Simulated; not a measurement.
Program: an electronic-structure code. Geometries: PBE0-D4/def2-TZVP. ΔE: electronic, gas phase. CBS: MP2 limit from def2 TZ/QZ plus the TZ coupled-cluster correction, frozen cores. DFT in def2-TZVPP. B3LYP here is the variant with VWN-RPA as its local correlation; programs differ in this. def2 core potentials past Kr. For I, Se outer-core shells are correlated without core-valence functions, which leaves a few kJ/mol of doubt a bond. Scalar relativity is left out up to krypton. One conformer a species, not always the lowest.

`C[Se]BF` + `FC[SiH2]I` → `C[SiH](I)CF` + `FB[SeH]`  (formal exchange of groups at a C–Se bond)

| level | ΔE (kcal/mol) | difference from CCSD(T)/CBS |
| --- | --- | --- |
| r2SCAN-D4 | -14.6 | -0.4 |
| B3LYP-D4 | -13.7 | 0.5 |
| ωB97X-V | -14.0 | 0.2 |
| ωB97M-V | -14.7 | -0.5 |
| B2PLYP | -13.5 | 0.7 |
| PBE0 | -13.7 | 0.5 |
| B3LYP | -13.1 | 1.1 |
| HF/def2-TZVPP | -13.5 | 0.7 |
| MP2/def2-TZVPP | -14.0 | 0.2 |
| SCS-MP2/def2-TZVPP | -13.3 | 0.9 |
| CCSD(T)/def2-TZVPP | -13.7 | 0.5 |
| HF/def2-QZVPP | -13.4 | 0.8 |
| MP2/def2-QZVPP | -14.3 | -0.1 |
| SCS-MP2/def2-QZVPP | -13.5 | 0.7 |
| MP2/CBS(def2) | -14.5 | -0.3 |
| CCSD/CBS(def2) | -14.3 | -0.1 |
| CCSD(T)/CBS | -14.2 | 0 |

Largest T1 diagnostic among the species: 0.012.

CCSD(T)/CBS has its own doubt, a few kJ/mol and more with outer-core shells, so smaller differences from it don't rank the levels.

Wall times of runs on species here (5 to 11 atoms): PBE0-D4/def2-TZVPP single point (4 runs), 1.6 to 5.5 s each on 2 to 4 threads; PBE0-D4/def2-TZVP vibrational analysis (2 runs), 41 to 93 s each on 2 threads. They ran on AMD EPYC 7R13 or Arm Neoverse V1 (where recorded). Some hosts were shared, so the times are rough. The program was a development build.
